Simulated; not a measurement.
Bk3+, 94 electrons, occupied as [Rn] 5f5.5 6d2 7p0.5 (fractional occupations, a model configuration). Method: Dirac Kohn-Sham, LDA (Slater exchange, Perdew-Wang correlation), spin-unpolarised, spherical densities, finite nucleus; open shells fill j = l - 1/2 first; Fermi nuclear charge, rms radius 5.82 fm (estimated from 0.836 A^(1/3) + 0.57 fm); computed with a radial shooting solver on a logarithmic mesh with Libxc functionals.

Normalised radial functions P(r) = r R(r) (large component), r in bohr:

```
   r/bohr * 6d5/2 (the largest magnitude, 0.765, reaches the edge; | marks zero)
0.0005192                             *
0.0007093                             *
 0.000969                             *
 0.001334                             *
 0.001823                             *
 0.002491                             *
 0.003403                             *
 0.004686                             *
 0.006402                             *
 0.008746                             *
  0.01195                             *
  0.01645                             |*
  0.02248                             |*
  0.03071                             | *
  0.04195                             |  *
  0.05777                             |    *
  0.07893                             |     *
   0.1078                             |    *
   0.1473                             *
   0.2029                      *      |
   0.2771                     *       |
   0.3786                            *|
   0.5173                             |         *
   0.7067                             |           *
   0.9732                            *|
    1.329           *                 |
    1.816  *                          |
    2.481      *                      |
    3.417                *            |
    4.668                         *   |
    6.378                            *|
    8.713                             *
```

6d5/2 (empty): eigenvalue -27.607 eV, 3 radial nodes at r = 0.147, 0.384, 0.955 bohr, <r> = 2.22 bohr, 90 % of the charge inside 3.25 bohr.

Time and hardware: the run behind this took 0.2 s of wall time on one thread (processor not recorded).
